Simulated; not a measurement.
The numbers below are computed, except where a source is named.
The californium ion Cf+, 97 electrons, occupied as [Rn] 5f8 6d1 7s1 7p1 (not the ground configuration). Level of theory: scalar-relativistic Kohn-Sham, r2SCAN, spin-polarised, spherical densities, finite nucleus; open shells are filled with parallel spins first (spin-orbit coupling, left out, can overturn this in heavy ions); meta-GGA in the generalised Kohn-Sham scheme; Fermi nuclear charge, rms radius 5.84 fm (estimated from 0.836 A^(1/3) + 0.57 fm) (a radial shooting solver on a logarithmic mesh with Libxc functionals).

Normalised radial functions P(r) = r R(r), r in bohr:

```
   r/bohr * 5f down, o 6d up, + 7p up (the largest magnitude, 1.03, reaches the edge; | marks zero, & curves that meet)
 0.001858                             &
 0.002579                             &
 0.003552                             &
 0.004891                             &
  0.00679                             &
 0.009351                             &+
  0.01288                             &+
  0.01773                             &+
  0.02462                             *o+
   0.0339                             *+o
  0.04669                             |& o
  0.06481                            +| * o
  0.08925                           + |   o*
   0.1229                           + | o      *
   0.1706                          o  |+           *
    0.235                       o     |  +          *
   0.3236                          o  |+     *
   0.4492                      *  +   |    o
   0.6186       *                 +   |        o
   0.8519  *                          | +o
    1.183      *             o        |      +
    1.629            o *              |   +
    2.243           o          * +    |
    3.113               +o         *  |
    4.288               +      o     *|
    5.905                    +      o *
    8.197                          +  &
    11.29                             &
```

5f down: eigenvalue -18.832 eV, 1 radial node at r = 0.384 bohr, <r> = 1.11 bohr, 90 % of the charge inside 1.76 bohr. 6d up: eigenvalue -11.792 eV, 3 radial nodes at r = 0.142, 0.373, 0.931 bohr, <r> = 2.47 bohr, 90 % of the charge inside 3.78 bohr. 7p up: eigenvalue -7.547 eV, 5 radial nodes at r = 0.0546, 0.155, 0.351, 0.768, 1.89 bohr, <r> = 4.19 bohr, 90 % of the charge inside 6.01 bohr.

Run time: the run behind this took 0.44 s of wall time on one thread (processor not recorded).
